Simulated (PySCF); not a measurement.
A PySCF script (with the pyscf-properties extension) for the NMR shieldings of SMILES C([N]([Si@H](C#CC)C)[AlH2])[SiH3], C$_{5}$H$_{14}$AlNSi$_{2}$, on a GFN2-xTB geometry:

```python
import basis_set_exchange as bse
import numpy as np
from pyscf import gto, dft
from pyscf.prop import nmr

atoms = """
C    -4.026803   -0.618791   -1.143258
C    -2.723942   -0.304078   -0.602594
C    -1.626167   -0.047341   -0.150605
Si   -0.118605    0.525235    0.846544
C    -0.125987    2.409969    1.079212
N     1.033552   -0.085578   -0.283619
Al   -0.037088   -0.919864   -1.528624
C     2.468305    0.108914   -0.108710
Si    3.246590   -1.119696    1.119731
H    -4.792124   -0.046032   -0.618585
H    -4.061145   -0.369464   -2.203365
H    -4.233139   -1.681929   -1.023608
H    -0.177359   -0.127427    2.167380
H    -0.977494    2.729203    1.671730
H     0.772073    2.735370    1.595822
H    -0.167419    2.927524    0.125324
H    -0.229685   -0.243178   -2.912286
H    -0.204745   -2.460497   -1.444446
H     2.668306    1.138159    0.212684
H     2.949549   -0.009905   -1.084609
H     4.681108   -0.823112    1.197239
H     2.648924   -0.929843    2.445376
H     3.028541   -2.487716    0.653346
"""
names = dict.fromkeys(["C", "Si", "N", "Al", "H"], "pcSseg-1")
basis = {el: gto.basis.parse(bse.get_basis(n, elements=[el], fmt="nwchem")) for el, n in names.items()}
mol = gto.M(atom=atoms, basis=basis, charge=0, verbose=0)
mf = dft.RKS(mol, xc="PBE0")
mf.grids.level = 2
mf.grids.alignment = dft.numint.BLKSIZE   # the property module wants whole blocks of grid points
mf.conv_tol = 1e-9
mf.kernel()

calc = nmr.RKS(mf)   # GIAO
C = mf.mo_coeff
Co = C[:, mf.mo_occ > 0]
resp = mf.gen_response(singlet=True, hermi=2)
def vind(x):   # induced exchange potential for any number of trial vectors
    d = np.einsum("pi,xij,qj->xpq", C, 2 * x.reshape(-1, C.shape[1], Co.shape[1]), Co, optimize=True)
    return np.einsum("xpq,pi,qj->xij", resp(d - d.transpose(0, 2, 1)), C, Co, optimize=True).ravel()
mo1, _ = nmr.rhf.solve_mo1(calc, with_cphf=vind)
sigma = calc.kernel(mo1)
for i, s in enumerate(sigma):   # ppm
    w = np.linalg.eigvalsh((s + s.T) / 2)
    print("%2d %-2s iso %8.1f  s11 %8.1f  s22 %8.1f  s33 %8.1f" % (i, mol.atom_pure_symbol(i), w.mean(), *w))
```

Task: What are the results?

Result: 
```
 0 C  iso    180.2  s11    168.6  s22    172.4  s33    199.7
 1 C  iso     51.0  s11    -71.9  s22    -24.7  s33    249.5
 2 C  iso    104.7  s11      9.2  s22     34.2  s33    270.5
 3 Si iso    386.8  s11    314.1  s22    400.6  s33    445.9
 4 C  iso    185.4  s11    173.1  s22    186.0  s33    197.1
 5 N  iso    239.4  s11    220.6  s22    241.1  s33    256.5
 6 Al iso    416.9  s11    371.7  s22    399.4  s33    479.6
 7 C  iso    157.4  s11    130.3  s22    146.8  s33    195.3
 8 Si iso    431.2  s11    396.9  s22    431.0  s33    465.9
 9 H  iso     29.5  s11     24.6  s22     27.5  s33     36.4
10 H  iso     29.5  s11     24.5  s22     27.9  s33     36.0
11 H  iso     29.5  s11     24.3  s22     27.8  s33     36.3
12 H  iso     25.9  s11     22.9  s22     24.2  s33     30.6
13 H  iso     31.5  s11     27.5  s22     28.7  s33     38.3
14 H  iso     30.9  s11     26.2  s22     29.4  s33     37.2
15 H  iso     31.4  s11     27.6  s22     29.1  s33     37.6
16 H  iso     27.1  s11     24.3  s22     24.8  s33     32.1
17 H  iso     27.0  s11     24.0  s22     25.1  s33     31.9
18 H  iso     28.8  s11     22.8  s22     29.3  s33     34.4
19 H  iso     28.7  s11     23.3  s22     28.0  s33     35.0
20 H  iso     28.0  s11     24.7  s22     25.3  s33     34.1
21 H  iso     27.8  s11     24.0  s22     27.6  s33     31.7
22 H  iso     27.9  s11     24.6  s22     26.6  s33     32.6
```

These numbers come from an equivalent density-fitted implementation of the same equations, which agrees with the script to about 0.01 ppm for H and up to a few tenths of a ppm for heavy atoms, so last digits may differ.

Size and cost of the density-fitted run: 244 basis functions, 99 s wall time on 1 thread of an Arm Neoverse V1, shared host; peak memory 1.1 GiB.
